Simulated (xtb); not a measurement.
Here is a job for xtb: 1,2-dimethoxyethane held in a triplet state (two unpaired electrons), which is an excited state, as the ground state is a closed-shell singlet.
```
$ xtb mol.xyz --gfn 0 --uhf 2 --etemp 3000 --json

# file mol.xyz
16

C      2.71370000     0.69860000    -0.02800000
O      1.44120000     0.34540000     0.44290000
C      0.72900000    -0.46100000    -0.46200000
C     -0.67420000    -0.70520000     0.07440000
O     -1.47700000     0.41840000    -0.18900000
C     -2.76110000     0.31140000     0.36370000
H      3.33360000    -0.19090000    -0.20480000
H      3.17080000     1.31310000     0.74430000
H      2.65050000     1.27010000    -0.96250000
H      1.24560000    -1.42710000    -0.59160000
H      0.65550000     0.03230000    -1.44200000
H     -1.10360000    -1.59660000    -0.41340000
H     -0.61520000    -0.89110000     1.15660000
H     -3.29860000    -0.55590000    -0.04340000
H     -2.72020000     0.21420000     1.45580000
H     -3.28990000     1.22420000     0.09910000
```

Q: Give the total energy (a free energy at this electronic temperature) at the level GFN0-xTB (xtb).

A: -20.306945 Ha

Q: What partial charges in atom order does GFN0-xTB give? (They come from electronegativity equilibration, which depends on the geometry and total charge only, so they don't show the effect of the triplet excitation.)

A: C1 -0.08, O2 -0.34, C3 0.07, C4 0.07, O5 -0.34, C6 -0.08, H7 0.07, H8 0.10, H9 0.08, H10 0.03, H11 0.07, H12 0.03, H13 0.07, H14 0.07, H15 0.08, H16 0.10
